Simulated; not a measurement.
The europium ion Eu28+, 35 electrons, occupied as [Ar] 3d10 4s2 4p5 (the NIST ground configuration).

Calculated with a radial shooting solver on a logarithmic mesh with Libxc functionals: scalar-relativistic Kohn-Sham, XLYP, spin-polarised, spherical densities, point nucleus; open shells are filled with parallel spins first (spin-orbit coupling, left out, can overturn this in heavy ions).

Energy parts (eV):
| part | energy |
|---|---|
| total | -284569.52 |
| kinetic | 305675.81 |
| electron-nucleus | -657841.43 |
| Hartree | 73241.89 |
| exchange-correlation | -5645.79 |

Orbitals (lengths in bohr, moments of r in powers of bohr; r(max) is where P^2 peaks):
orbital  occ.  eigenvalue (eV)   r(max)      <r>
1s up       1        -49359.71  0.01420  0.02231
1s down     1        -49359.03  0.01420  0.02231
2s up       1        -8919.171  0.08051  0.09502
2s down     1        -8918.794  0.08051  0.09501
2p up       3        -8054.581  0.06509  0.08379
2p down     3        -8053.981  0.06510  0.08380
3s up       1        -2682.094   0.2276   0.2471
3s down     1        -2681.472   0.2276   0.2470
3p up       3        -2412.787   0.2229   0.2449
3p down     3        -2412.079   0.2229   0.2448
3d up       5        -2059.276   0.1818   0.2219
3d down     5        -2058.594   0.1818   0.2219
4s up       1        -1173.459   0.4995   0.5132
4s down     1        -1170.221   0.4993   0.5132
4p up       3        -1074.709   0.5125   0.5274
4p down     2        -1071.488   0.5123   0.5275

The highest occupied level is 4p down at -1071.5 eV. Spin moment in Bohr magnetons: 1. For comparison, the ionisation energy in NIST's Atomic Spectra Database is 1078 eV (theoretical). In exact Kohn-Sham theory the highest level is minus the ionisation energy, but local and semilocal functionals leave it too shallow, through self-interaction and a potential that decays too fast; potentials with the right tail come closer.

Timing: the calculation behind this took 0.18 s (wall time) on one thread (processor not recorded).
